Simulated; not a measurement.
Intended: ClTl (SMILES [Cl][Tl]), singlet, at a GFN2-xTB geometry (such geometries of metal compounds can be far from the true shape) (core potentials on Tl), HF/def2-SVP run with an electronic-structure code.

Input for the program:
Input:
```yaml
crystal:
  periodic: [false, false, false]
  atoms:
    - {symbol: Tl, position_ang: [-0.00000000, -0.00000000, -0.44980442]}
    - {symbol: Cl, position_ang: [0.00000000, 0.00000000, 2.14318575]}
basis:
  gaussian:
    orbital: def2-SVP
hamiltonian:
  xc: hf
```

The log (banner, timings and long lists left out):

```
Error: YAML parse error: error: line 8 column 5: unknown field `orbital`, expected one of orbitals, fitting, final_grid, nuclear_model, ghost_atoms, point_charges, symmetry_tolerance_ang, pivot_positions_ang, initial_orbitals, maximum_overlap, occupation
  --> <input>:8:5
   |
 6 | basis:
 7 |   gaussian:
 8 |     orbital: def2-SVP
   |     ^ unknown field `orbital`, expected one of orbitals, fitting, final_grid, nuclear_model, ghost_atoms, point_charges, symmetry_tolerance_ang, pivot_positions_ang, initial_orbitals, maximum_overlap, occupation
 9 | hamiltonian:
10 |   xc: hf
   |
```

Q: What went wrong, and how is it mended?

A: A key is misspelt. The program stops before any SCF cycle: `Error: YAML parse error: error: line 8 column 5: unknown field 'orbital', expected one of orbitals, fitting, final_grid, nuclear_model, ghost_atoms, point_charges, symmetry_tolerance_ang, pivot_positions_ang, initial_orbitals, maximum_overlap, occupation`. Mend: orbitals.
Input:
```diff
   gaussian:
-    orbital: def2-SVP
+    orbitals: def2-SVP
 hamiltonian:
```
The mended run converges to -630.94589 Eh.
